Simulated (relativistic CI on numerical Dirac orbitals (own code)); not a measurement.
# Sensitivity of the levels of Fm25+ to α and to the nuclear radius

Calculated at this level of theory: Dirac-Coulomb-Breit CI, KLI orbitals optimised for each configuration, derivatives by finite differences, unscaled Slater integrals, QED left out (own radial code, finite nucleus).

CI space (outside the closed core [Kr] 4d10 4f14): 5s²5p⁶5d⁷, 5s²5p⁶5d⁶5f, 5s²5p⁵5d⁸, 5s²5p⁴5d⁹, 5s²5p⁶5d⁶6s, 5s5p⁶5d⁸, 5s²5p⁶5d⁵6s², 5p⁶5d⁹. Levels of other configurations are missing.

With x = (α/α₀)² − 1 an excitation energy changes as ω = ω₀ + qx; K = 2q/ω₀ is the relative enhancement. Terms are leading LS components, so labels can repeat. The field-shift factor is F = δν/δ⟨r²⟩ for the transition from the lowest level.

Lowest level 5s²5p⁶5d⁷ ⁴F9/2.

| Level | ω₀ (cm⁻¹) | q (cm⁻¹) | F (GHz/fm²) |
| --- | --- | --- | --- |
| 5s²5p⁶5d⁷ ²P3/2 | 23659 | 192.1 | -0.727 |
| 5s²5p⁶5d⁷ ²D5/2 | 38612 | 4175 | 1.7 |
| 5s²5p⁶5d⁷ ⁴F7/2 | 133590 | 143400 | 25.5 |
| 5s²5p⁶5d⁷ ²H9/2 | 151098 | 140600 | 25.5 |
| 5s²5p⁶5d⁷ ⁴P3/2 | 152605 | 143500 | 27.2 |
| 5s²5p⁶5d⁷ ⁴P5/2 | 157709 | 145500 | 27.8 |
| 5s²5p⁶5d⁷ ⁴P1/2 | 160447 | 143100 | 24.4 |
| 5s²5p⁶5d⁷ ²H11/2 | 171199 | 141200 | 26.8 |
| 5s²5p⁶5d⁷ ²F7/2 | 181915 | 144900 | 28.1 |
| 5s²5p⁶5d⁷ ²F5/2 | 190174 | 139200 | 28.6 |
| 5s²5p⁶5d⁷ ²D3/2 | 226458 | 144100 | 30.1 |
| 5s²5p⁶5d⁷ ⁴F5/2 | 284042 | 284300 | 50.8 |
| 5s²5p⁶5d⁷ ⁴P3/2 | 291288 | 285900 | 50.5 |

At this charge energies of transitions that change n are usually good to better than 1 %, and those within a shell (Δn = 0) to a few per cent. Terms inside the open d or f shell come out 10 to 20 % too wide with unscaled integrals.

Q: Which transition from the lowest level has the largest |K|?

A: 5s²5p⁶5d⁷ ⁴F7/2 at 133590 cm⁻¹, K = 2.15.
